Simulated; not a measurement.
Correlation energies from several functionals, in hartree. Species: Re [Xe] 4f14 5d5 6s2; H 1s1; Zn2+ [Ar] 3d10; Be [He] 2s2; Ag+ [Kr] 4d10. Calculated with a radial shooting solver on a logarithmic mesh with Libxc functionals: non-relativistic Kohn-Sham, PBE, spin-polarised, spherical densities, point nucleus. Every spin shell is full or empty, so the densities are truly spherical. Functionals are evaluated on that one density, not self-consistently.

functional       Re           H     Zn2+         Be      Ag+
PW92        -7.6678   -0.021956  -2.5728   -0.22437  -4.4112
Wigner      -3.9486           0  -1.5012   -0.18369  -2.4688
Chachiyo    -7.5774   -0.021983  -2.5341   -0.21918  -4.3520
PW91        -4.8066  -0.0063223  -1.4766  -0.094175  -2.6538
AM05        -7.2157   -0.019181  -2.3719   -0.19651  -4.1064
TPSS        -4.4725           0  -1.3623  -0.086894  -2.4586
revTPSS     -4.5136           0  -1.3821  -0.092460  -2.4879
Tao-Mo      -4.3703           0  -1.2967  -0.064375  -2.3718

Run times: 5 timed runs behind this needed 0.11 to 0.45 s of wall time each (median 0.25 s), on one thread (processor not recorded).
